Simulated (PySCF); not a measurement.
The multiplicity was assumed; other spin states weren't computed.

B3LYP has the VWN-RPA correlation part, as in Gaussian. 

Cartesian coordinates (Å):
```xyz
18

Ni     0.0003    -0.0019     0.0622
O      0.0071    -0.0024     1.8701
N      1.9372    -0.0078     0.1760
H      2.2311    -0.8036     0.7576
H      2.4750    -0.0419    -0.7014
H      2.2565     0.8155     0.7031
N      0.0012     1.9874    -0.4069
H      0.8039     2.3021    -0.9667
H     -0.8215     2.3119    -0.9307
H      0.0222     2.5582     0.4498
N     -1.9357     0.0024     0.1910
H     -2.4799     0.0640    -0.6809
H     -2.2556    -0.8344     0.6958
H     -2.2203     0.7823     0.7982
N     -0.0046    -1.9814    -0.4419
H     -0.8107    -2.2853    -1.0028
H      0.8149    -2.2968    -0.9764
H     -0.0209    -2.5682     0.4041
```
Charge +2, spin multiplicity 3.

### Question
Estimate the charge on the central atom (Mulliken), charge on the central atom (meta-Löwdin), highest occupied spin orbital, total energy and spin population on the central atom (Mulliken) that PySCF with B3LYP-D3(BJ)/def2-TZVP // r2SCAN-D4/def2-SVP returns for this input.

### Answer

* **charge on the central atom (Mulliken)**: 0.39 e
* **charge on the central atom (meta-Löwdin)**: 1.14 e
* **highest occupied spin orbital**: -15.97 eV
* **total energy**: -49236.00 eV
* **spin population on the central atom (Mulliken)**: 0.61
